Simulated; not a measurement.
Results of a calculation; reference values are marked as such.
No, configuration [Rn] 5f14 7s1 6d1 (not the ground configuration). Code: a radial shooting solver on a logarithmic mesh with Libxc functionals. Model: Dirac Kohn-Sham, AM05, spin-unpolarised, spherical densities, finite nucleus; open shells fill j = l - 1/2 first; Fermi nuclear charge, rms radius 5.9 fm (estimated from 0.836 A^(1/3) + 0.57 fm).

Normalised radial functions P(r) = r R(r) (large component), r in bohr:

```
   r/bohr * 6p1/2, o 6p3/2 (the largest magnitude, 1, reaches the edge; | marks zero, & curves that meet)
 0.001382                             o*
 0.002306                             o*
 0.003848                             o *
 0.006421                             |o *
   0.0108                             | o *
  0.01802                             |   o*
  0.03007                             |   &
  0.05058                           * |o
   0.0844                      * o    |
   0.1408                           o | *
    0.235                             |        &
   0.3953                 *     o     |
   0.6595                     o       *
    1.101                             |                   o      *
    1.851                             |               *    o
    3.089                             |  *  o
    5.154                             *o
      8.6                             &
    14.47                             &
    24.14                             &
```

6p1/2: eigenvalue -38.777 eV, 4 radial nodes at r = 0.0434, 0.130, 0.300, 0.662 bohr, <r> = 1.35 bohr, 90 % of the charge inside 1.96 bohr. 6p3/2: eigenvalue -22.263 eV, 4 radial nodes at r = 0.0548, 0.153, 0.345, 0.763 bohr, <r> = 1.66 bohr, 90 % of the charge inside 2.43 bohr.

Cost: the run behind this took 0.3 s of wall time on one thread (processor not recorded).
